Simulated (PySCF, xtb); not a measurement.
B(H)(Cl)2(OH2) (BCl2H3O), SMILES B(Cl)Cl.O (of its parts, which are bonded in the computed structure), neutral, multiplicity 1.

GFN2-xTB (xtb) at its own geometry gives an orbital gap of 8.38 eV and a dipole moment of 4.43 D.

Coordinates come from a PBE-D3(BJ)/def2-SVP optimisation.

What does ωB97X/def2-TZVPD (PySCF) give? (Estimate from the structure and the level; the computed values follow.)

gap 11.86 eV (levels -10.98 and 0.88 eV), dipole 3.79 D.
